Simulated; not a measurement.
Basis-set extrapolation for `CC(C)C(C)(C)S` (PBE0-D4/def2-TZVP geometry, frozen core, the Gaussian-basis code of the program). Multiplicity 1, RHF reference.

```tsv
	def2-TZVPP	def2-QZVPP
HF	-632.987047	-633.009309
MP2 correlation	-1.252223	-1.333467
CCSD(T) correlation	-1.386491	not run
```

Energies in hartree. Use E(X) = E(∞) + A·exp(−7.88·√X) for Hartree–Fock and E(X) = E(∞) + B·X^(−2.97) for correlation, with X = 3 and 4, and add CCSD(T) minus MP2 of the smaller set to the MP2 limit.

**Question.** What is the CCSD(T) energy at the basis-set limit?

**Answer.** HF limit: -633.009309 + (-0.022262) × 0.13774 = -633.01238. MP2 limit: -1.333467 + (-0.081244) × 0.74074 = -1.39365. Higher-order term: -1.386491 − (-1.252223) = -0.13427. Total: -634.54030 hartree, 437.8 kJ/mol below CCSD(T)/def2-TZVPP.

Wall-clock time of a run on this molecule: CCSD(T)/def2-TZVPP single point, 21 s. It ran on one NVIDIA H100 GPU, with 2 threads of AMD EPYC 7R13. Shared host and GPU; development build.
